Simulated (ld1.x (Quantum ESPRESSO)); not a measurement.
platinum (Pt): RRKJ pseudisation with PBE, scalar-relativistic reference atom.

Pt, norm-conserving RRKJ (Kleinman–Bylander form), made with ld1.x (Quantum ESPRESSO) 7.5 (PBE, scalar-relativistic). Core [Xe] 4f14, reference 5d9 6s1 6p0. Waves: 6s (bound): rc 2.05 bohr; 6p (bound, empty): rc 3.95 bohr; 5d (bound): rc 1.80 bohr. Local part: all-electron potential smoothed inside 2.40 bohr (lloc = -1). Core correction: none. rho0 = 0.02.

(1) Does the generator finish with these settings?

## Answers

(1) No. ld1.x (Quantum ESPRESSO) 7.5 stopped with "compute_chi: n is too large": the Bessel-function wave could not be built (negative determinant in compute_phi), and the routine for χ then failed on it.

The run behind this lasted 1.1 s of wall time on one thread (processor not recorded).
